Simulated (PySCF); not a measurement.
H3AlFNO, singlet, at a GFN2-xTB geometry (such geometries of metal compounds can be far from the true shape).

The PySCF input:
```python
from pyscf import gto, scf
from pyscf.prop import polarizability

mol = gto.Mole()
mol.atom = '''
    Al    0.02872516   -0.01725957    0.01872178
    F     1.60534780   -0.14255131   -0.46416288
    O    -0.44353929   -0.67572208    1.44224094
    H    -0.45470422   -1.12520853    2.27321481
    N    -1.11967264    0.83223004   -1.02278124
    H    -2.09557534    0.95743659   -0.81144556
    H    -0.88525500    1.25527441   -1.90614538
'''
mol.basis = 'cc-pvdz'
mol.verbose = 4
mol.build()

mf = scf.RHF(mol)
mf.kernel()
alpha = mf.Polarizability().polarizability()[2, 2]
print('alpha_zz =', alpha)
```

Question: What does this run give for the polarisability along z, nuclear repulsion energy, Mulliken (on the basis functions themselves) charges in atom order?

Answer: 
| Property | Value |
|---|---|
| polarisability along z | 25.5 bohr³ |
| nuclear repulsion energy | 160.9829 Eh |
| Mulliken (on the basis functions themselves) charges in atom order | Al1 1.21, F2 -0.54, O3 -0.62, H4 0.18, N5 -0.46, H6 0.12, H7 0.12 |
